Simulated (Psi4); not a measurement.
C4H5Cl (SMILES C=C=C(C)Cl), singlet, at a GFN2-xTB geometry.

Psi4 was given this input:
```
memory 2 GB

molecule {
0 1
C     2.39875007   -0.43534366    0.39149039
C     1.11125199   -0.31425837    0.32233596
C    -0.17569602   -0.18149159    0.23851869
C    -1.19690333   -0.82841636    1.11401338
Cl   -0.84614492    0.85326007   -1.01425773
H     2.92604213   -1.20909938   -0.14472830
H     2.99932428    0.22351235    0.99934292
H    -1.86504215   -1.44560929    0.51528644
H    -1.79459739   -0.06846641    1.61506071
H    -0.70567946   -1.44869858    1.85926913
}

set {
  basis sto-3g
}

energy('pbe')
print_variables()
```

Q: What total energy does PBE/STO-3G (Psi4 1.11) give?

A: -608.2460 Eh

Q: What is the computed nuclear repulsion energy (PBE/STO-3G)?

A: 193.1564 Eh

Q: Estimate the dipole moment that PBE/STO-3G returns for this input.

A: 1.99 D

Q: What is the computed number of basis functions (PBE/STO-3G)?

A: 34
